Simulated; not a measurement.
Results of a calculation; reference values are marked as such.
Exchange energies: the exact (Fock) value of the Kohn-Sham orbitals and density-functional approximations, as 100 (|E| - |E exact|)/|E exact|, negative where the magnitude is too small. Species: Lu2+ [Xe] 4f14 6s1; La54+ [He] 2s1; Rf4+ [Rn] 5f14; Cr [Ar] 3d5 4s1. Code: a radial shooting solver on a logarithmic mesh with Libxc functionals. Model: non-relativistic Kohn-Sham, PBE, spin-polarised, spherical densities, point nucleus. Every spin shell is full or empty, so the densities are truly spherical. Functionals are evaluated on that one density, not self-consistently.

| functional | Lu2+ | La54+ | Rf4+ | Cr |
|---|---|---|---|---|
| exact (hartree) | -282.129 | -40.7733 | -527.127 | -47.6304 |
| LDA | -3.82 | -13.16 | -3.36 | -6.43 |
| PW91 | +0.27 | -1.09 | +0.05 | +0.27 |
| B86b | +0.24 | -0.50 | -0.01 | +0.39 |
| G96 | +0.68 | -0.17 | +0.49 | +0.51 |
| EV93 | -0.25 | +4.06 | -0.55 | +0.81 |
| TPSS | -0.18 | +0.34 | -0.47 | +0.38 |
| MS2 | -0.45 | +0.32 | -0.67 | +0.10 |
| TASK | -1.79 | -1.99 | -1.61 | -2.62 |

Timing: 4 timed runs behind this took 0.05 to 0.26 s of wall time each, on one thread (processor not recorded).
